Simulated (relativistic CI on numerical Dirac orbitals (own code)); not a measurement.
**Calculated levels, Fr78+**

These numbers are calculated, not measured: Dirac-Coulomb-Breit CI, orbitals from a KLI potential per configuration, model QED, unscaled Slater integrals (own radial code, finite nucleus).

Configuration list (outside the closed core 1s2): 2s²2p⁵, 2s2p⁶, 2s²2p⁴3s, 2p⁶3s, 2s²2p⁴3p, 2p⁶3p, 2s²2p⁴3d, 2p⁶3d, 2s2p⁵3s, 2s2p⁵3p, 2s2p⁵3d, 2s²2p⁴4s, 2s²2p⁴4p, 2s²2p⁴4d, 2s²2p⁴4f, 2s²2p³3s², 2s²2p³3s3p, 2s²2p⁴5s, 2s²2p³3s3d, 2s²2p⁴5p, 2s²2p³3p², 2s²2p⁴5d, 2s2p⁵4s, 2s²2p⁴5f, 2s²2p⁴5g, 2s2p⁵4p, 2s²2p³3p3d, 2s2p⁵4d, 2s2p⁵4f, 2s2p⁴3s², 2s²2p³3d², 2s2p⁴3s3p, 2s2p⁴3s3d, 2s2p⁴3p², 2s2p⁵5s, 2s2p⁴3p3d. Levels of other configurations are missing.

The lowest level is 2s²2p⁵ ²P°3/2, with 100 % of that term; Hund's rules for 2s²2p⁵ give ²P° with J = 3/2, in agreement.

| No. | Configuration | Term | J | E (Ry) | % | Landé g | Lifetime (s) |
| --- | --- | --- | --- | --- | --- | --- | --- |
| 1 | 2s²2p⁵ | ²P° | 3/2 | 0.00 | 100 | 1.284 |  |
| 2 | 2s²2p⁵ | ²P° | 1/2 | 219.05 | 100 | 0.594 | 4.29e-12 |
| 3 | 2s2p⁶ | ²S | 1/2 | 264.92 | 100 | 1.931 | 9.32e-15 |
| 4 | 2s²2p⁴3s | ⁴P | 5/2 | 860.58 | 68 | 1.425 | 1.12e-14 |
| 5 | 2s²2p⁴3s | ²P | 3/2 | 861.60 | 56 | 1.150 | 1.87e-15 |
| 6 | 2s²2p⁴3s | ²S | 1/2 | 866.74 | 66 | 1.975 | 3.74e-15 |
| 7 | 2s²2p⁴3p | ⁴P° | 3/2 | 873.75 | 30 | 1.419 | 5.95e-13 |
| 8 | 2s²2p⁴3p | ²D° | 5/2 | 873.81 | 37 | 1.159 | 2.13e-13 |
| 9 | 2s²2p⁴3p | ²P° | 1/2 | 879.53 | 74 | 0.637 | 2.72e-13 |
| 10 | 2s²2p⁴3p | ⁴D° | 7/2 | 935.86 | 67 | 1.298 | 1.07e-13 |
| 11 | 2s²2p⁴3p | ²D° | 5/2 | 935.89 | 51 | 1.296 | 1.08e-13 |
| 12 | 2s²2p⁴3p | ²P° | 1/2 | 935.97 | 51 | 1.256 | 1.10e-13 |
| 13 | 2s²2p⁴3p | ²P° | 3/2 | 940.48 | 48 | 1.295 | 7.24e-14 |
| 14 | 2s²2p⁴3p | ²P° | 3/2 | 942.95 | 71 | 1.308 | 1.12e-13 |
| 15 | 2s²2p⁴3d | ⁴D | 3/2 | 949.14 | 32 | 1.167 | 1.59e-14 |
| 16 | 2s²2p⁴3d | ²F | 7/2 | 949.19 | 38 | 1.072 | 1.79e-13 |
| 17 | 2s²2p⁴3d | ⁴D | 5/2 | 949.28 | 32 | 1.120 | 4.30e-15 |
| 18 | 2s²2p⁴3d | ⁴P | 1/2 | 949.64 | 53 | 1.717 | 1.26e-15 |
| 19 | 2s²2p⁴3d | ²D | 3/2 | 955.10 | 70 | 0.798 | 1.26e-14 |
| 20 | 2s²2p⁴3d | ²F | 7/2 | 962.97 | 50 | 1.223 | 1.30e-12 |
| 21 | 2s²2p⁴3d | ⁴F | 9/2 | 962.97 | 67 | 1.228 | 3.05e-12 |
| 22 | 2s²2p⁴3d | ²P | 1/2 | 964.30 | 63 | 1.118 | 6.72e-16 |
| 23 | 2s²2p⁴3d | ²D | 5/2 | 966.45 | 52 | 1.198 | 2.98e-16 |
| 24 | 2s²2p⁴3d | ²P | 3/2 | 966.52 | 47 | 1.193 | 2.55e-16 |
| 25 | 2s²2p⁴3d | ²D | 5/2 | 970.02 | 70 | 1.180 | 5.00e-16 |
| 26 | 2s²2p⁴3s | ⁴P | 3/2 | 1080.94 | 88 | 1.638 | 2.11e-14 |
| 27 | 2s²2p⁴3s | ²P | 1/2 | 1081.84 | 67 | 1.286 | 2.14e-15 |
| 28 | 2s²2p⁴3s | ²D | 5/2 | 1082.37 | 68 | 1.280 | 1.05e-14 |
| 29 | 2s²2p⁴3s | ²D | 3/2 | 1083.01 | 66 | 0.925 | 2.46e-15 |
| 30 | 2s²2p⁴3p | ⁴P° | 1/2 | 1093.51 | 51 | 1.742 | 1.77e-12 |

Energies count from the lowest computed level; ° marks odd parity; lifetimes are radiative, by E1, M1, E2, M2 decay to levels of this space only.

The mean weight of the leading LS term, summed over parents, in these 30 levels is 61 %, and that of the leading jj configuration (from the same eigenvectors) 100 %, so jj coupling describes them better and the LS labels are nominal.

At this charge energies of transitions that change n are usually good to better than 1 %, and those within a shell (Δn = 0) to a few per cent.

LS names give the leading component of a level, which can be under half, so a name can repeat, a term be missing and a line seem to break the LS rules.

The calculation behind this needed 4.7 s of wall time on one thread (processor not recorded).
